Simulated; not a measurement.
The numbers below are computed, except where a source is named.
All-electron atom: Ra II in [Rn] 7s1. Code: a radial shooting solver on a logarithmic mesh with Libxc functionals. Model: Dirac Kohn-Sham, LDA (Slater exchange, Perdew-Wang correlation), spin-unpolarised, spherical densities, finite nucleus; Fermi nuclear charge, rms radius 5.7211 fm.

Unscreened Slater integrals over Kohn-Sham orbitals (eV). Large and small components are both included. Empty in this configuration: 6d3/2.

integral           value
F0(7s1/2,7s1/2)   5.7513
F0(7s1/2,6p3/2)   6.9603
G1(7s1/2,6p3/2)  0.87458
F0(7s1/2,6p1/2)   7.0744
G1(7s1/2,6p1/2)  0.54746
F0(7s1/2,6s1/2)   7.1769
G0(7s1/2,6s1/2)  0.31415
F0(7s1/2,6d3/2)   6.2372
G2(7s1/2,6d3/2)   2.5548
F0(6p3/2,6p3/2)   11.343
F2(6p3/2,6p3/2)   6.1740
F0(6p3/2,6p1/2)   12.005
G2(6p3/2,6p1/2)   6.2400
F0(6p3/2,6s1/2)   12.597
G1(6p3/2,6s1/2)   7.4472
F0(6p3/2,6d3/2)   8.4196
F2(6p3/2,6d3/2)   3.8339
G1(6p3/2,6d3/2)   4.1417
G3(6p3/2,6d3/2)   2.5670
F0(6p1/2,6p1/2)   12.850
F0(6p1/2,6s1/2)   13.631
G1(6p1/2,6s1/2)   9.2654
F0(6p1/2,6d3/2)   8.6360
G1(6p1/2,6d3/2)   3.2353
F0(6s1/2,6s1/2)   14.618
F0(6s1/2,6d3/2)   8.8140
G2(6s1/2,6d3/2)   1.7782
F0(6d3/2,6d3/2)   7.0754
F2(6d3/2,6d3/2)   3.6936

Time and hardware: the run behind this took 0.21 s of wall time on one thread (processor not recorded).
